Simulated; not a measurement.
Rn, 86 electrons, occupied as [Hg] 6p5.5 5f0.5 (fractional occupations, a model configuration). Calculated with a radial shooting solver on a logarithmic mesh with Libxc functionals: scalar-relativistic Kohn-Sham, SCAN, spin-unpolarised, spherical densities, finite nucleus; meta-GGA in the generalised Kohn-Sham scheme; Fermi nuclear charge, rms radius 5.6915 fm.

Normalised radial functions P(r) = r R(r), r in bohr:

r              6p       5f
0.003848   0.0110   0.0000
0.004662   0.0148   0.0000
0.005604   0.0196   0.0000
0.006791   0.0261   0.0000
0.008228   0.0343   0.0000
0.00989    0.0442   0.0000
0.01198    0.0565   0.0000
0.01452    0.0708   0.0000
0.01745    0.0857   0.0000
0.02115    0.1009   0.0000
0.02542    0.1130   0.0000
0.0308     0.1193   0.0000
0.03732    0.1144   0.0000
0.04486    0.0945   0.0000
0.05436    0.0546   0.0000
0.06534   -0.0015   0.0000
0.07917   -0.0708   0.0000
0.09592   -0.1337   0.0000
0.1153    -0.1652   0.0001
0.1397    -0.1445   0.0001
0.1693    -0.0599   0.0001
0.2035     0.0640   0.0001
0.2465     0.1866   0.0002
0.2963     0.2372   0.0002
0.3591     0.1747   0.0001
0.4351     0.0022   0.0001
0.523     -0.2022   0.0000
0.6337    -0.3480  -0.0001
0.7678    -0.3407  -0.0002
0.9229    -0.1732  -0.0003
1.118      0.1183  -0.0004
1.344      0.4194  -0.0005
1.629      0.6445  -0.0006
1.973      0.7435  -0.0007
2.372      0.7059  -0.0009
2.874      0.5714  -0.0012
3.455      0.4038  -0.0018
4.186      0.2406  -0.0028
5.072      0.1195  -0.0046
6.097      0.0506  -0.0080
7.387      0.0165  -0.0144
8.951      0.0042  -0.0259
10.76      0.0008  -0.0439
13.04      0.0001  -0.0740
15.67      0.0000  -0.1124
18.99      0.0000  -0.1562
23.01      0.0000  -0.2051
27.65      0.0000  -0.2219
33.51      0.0000  -0.2076
40.6       0.0000  -0.1252
48.8       0.0000  -0.0478
59.13      0.0000  -0.0116
71.08      0.0000  -0.0021
86.12      0.0000  -0.0003

6p: eigenvalue -11.561 eV, 4 radial nodes at r = 0.0650, 0.186, 0.436, 1.04 bohr, <r> = 2.39 bohr, 90 % of the charge inside 3.53 bohr. 5f: eigenvalue -0.250 eV, 1 radial node at r = 0.526 bohr, <r> = 29.0 bohr, 90 % of the charge inside 38.9 bohr.

Time and hardware: the calculation behind this took 0.32 s of wall time on one thread (processor not recorded).
